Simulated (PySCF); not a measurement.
**Si3GeH9F**

Si3GeH9F is a small molecule, neutral, singlet. The structure, one conformer, was relaxed in the gas phase by PBE0-D3(BJ)/def2-SVP. No frequency run checks that it is a minimum.

SMILES: F[Si]([SiH3])([SiH3])[GeH3]

Coordinates in Å:
```
Si1     0.414   -0.426   -0.248
Si2    -0.813   -1.511    1.433
Si3    -0.989    0.264   -1.997
Ge4     1.571    1.443    0.683
F5      1.527   -1.474   -0.854
H6     -1.815   -0.535    1.963
H7     -1.531   -2.704    0.890
H8      0.084   -1.941    2.549
H9     -2.013    1.195   -1.429
H10    -1.683   -0.905   -2.618
H11    -0.201    0.984   -3.044
H12     0.535    2.431    1.254
H13     2.403    2.169   -0.391
H14     2.504    0.998    1.824
```

Shieldings: GIAO PBE0/pcSseg-1. Shifts are against computed references at the same level: H TMS (σ 31.27 ppm), Si TMS (σ 352.0 ppm). Core levels by delta-SCF with SCAN, pcX-2 on the ionised atom and pcseg-1 elsewhere, spin-free X2C (2p3/2 is the spin-free 2p value less a third of a first-order spin-orbit splitting); from the vacuum level, for chosen atoms.

Task: Give the shieldings and core levels atom by atom.

Result: 
| atoms | bonded to | σ (ppm) | δ (ppm) | core level (eV) |
| --- | --- | --- | --- | --- |
| Si1 | 1 F + 1 Ge + 2 Si | 301.5 | 50.5 | 2p3/2 107.12 |
| Si2 Si3 | 1 Si + 3 H | 455.0 | -103.0 | 2p3/2 106.61 |
| Ge4 | 1 Si + 3 H | 1665.6 | - | - |
| F5 | 1 Si | 442.5 | - | 1s 691.69 |
| H6 H7 H8 | 1 Si | 27.55 | 3.71 | - |
| H9 H10 H11 | 1 Si | 27.55 | 3.72 | - |
| H12 H13 H14 | 1 Ge | 27.55 | 3.71 | - |

Values are those of this one static structure, with the three H of a rotating XH3 group averaged; atoms that internal rotation interchanges would show their mean in an NMR spectrum.

Task: Which of Si1, Si2 holds its core electrons tightest, and by how much against the loosest?

Result: Si1 (bonded to 1 F + 1 Ge + 2 Si), by 0.51 eV over Si2 (bonded to 1 Si + 3 H).

Task: By CAM-B3LYP/def2-SVPD (TDDFT singlets, Tamm-Dancoff triplets, ionisation by delta-SCF), where does absorption start, and what does vertical ionisation take?

Result: The lowest singlet lies at 5.66 eV (f 0.015), the strongest of the first 6 at 7.02 eV (f 0.211), the lowest triplet at 5.08 eV; vertical ionisation takes 9.71 eV.

Shieldings and excitations lack spin-orbit coupling, which matters at and next to atoms heavier than Zn.

The 3 runs behind this took 2.7 min in all, one thread each of Intel Xeon 6975P-C on a shared host, launched as `OMP_NUM_THREADS=1 python cluster_run.py task.json out`.
